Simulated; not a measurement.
System: C$_{3}$H$_{8}$S, charge 0, multiplicity 1. SMILES: CCCS
Geometry from a B3LYP-D3(BJ)/def2-TZVP optimisation:
```xyz
12

C     -2.4057     0.1959    -0.1095
C     -0.9818     0.3628     0.4177
C      0.0462    -0.3022    -0.4884
S      1.7678    -0.2020     0.1171
H     -2.6783    -0.8597    -0.1806
H     -3.1274     0.6822     0.5488
H     -2.5142     0.6342    -1.1043
H     -0.7434     1.4264     0.5089
H     -0.8972    -0.0589     1.4217
H     -0.0003     0.1052    -1.4992
H     -0.1489    -1.3738    -0.5657
H      1.8724     1.1370     0.0777
```

Property: atomisation energy, in kcal/mol. Terms: 6-311+G** with 5d, 6d on Na to Ar; no spin-orbit coupling; no dispersion term unless named; non-relativistic; LANL2DZ with its own core potentials from Na on; atomisation electronic, to ground-state atoms; frozen cores in correlated levels; open shells spin-unrestricted; six Cartesian d functions in 6-31G* and its kin unless marked 5d. Basis-set limits of correlation are two-point, X^-3; Hartree-Fock from the larger set. The bracket is a focal-point correction in the basis named. First-principles rows: single points at B3LYP-D3(BJ) geometries.

Coupled cluster is a level with limits of its own, used here on species with T1 under 0.025 (0.045 for open shells) and stable references: RI-MP2/CBS(aug-cc-pV(T+d)Z,aug-cc-pV(Q+d)Z)+[CCSD(T)-MP2]/aug-cc-pV(T+d)Z.

Value to compare with, RI-MP2/CBS(aug-cc-pV(T+d)Z,aug-cc-pV(Q+d)Z)+[CCSD(T)-MP2]/aug-cc-pV(T+d)Z: 1064.8 kcal/mol.

| level | program | atomisation energy (kcal/mol) | difference |
|---|---|---|---|
| B3LYP/STO-3G | unnamed code | 1275.2 | 210.4 |
| B3LYP/3-21G | unnamed code | 1036.4 | -28.4 |
| B3LYP/LANL2DZ | unnamed code | 1018.4 | -46.4 |
| B3LYP/6-31G | unnamed code | 1025.9 | -38.9 |
| B3LYP/6-31G* | unnamed code | 1055.1 | -9.7 |
| B3LYP/6-31+G* | unnamed code | 1047.7 | -17.1 |
| B3LYP/6-31G** | unnamed code | 1063.2 | -1.6 |
| B3LYP/def2-SVP | unnamed code | 1058.6 | -6.2 |
| B3LYP/cc-pVDZ | unnamed code | 1040.5 | -24.3 |
| B3LYP/6-311+G** | unnamed code | 1049.2 | -15.6 |
| B3LYP/def2-TZVPD | unnamed code | 1055.1 | -9.7 |

Among the 10 habitual levels, B3LYP/STO-3G lies farthest from RI-MP2/CBS(aug-cc-pV(T+d)Z,aug-cc-pV(Q+d)Z)+[CCSD(T)-MP2]/aug-cc-pV(T+d)Z (210.4 kcal/mol) and B3LYP/6-31G** nearest (-1.6); 1 of 10 lie above it, and their mean absolute difference is 39.9 kcal/mol, the median 20.7. One case shows no general order.

The sets are all those run for this method; left out are runs that failed, that the program found above a lower state of the same kind, or whose <S^2> lies over 0.5 above the pure value.
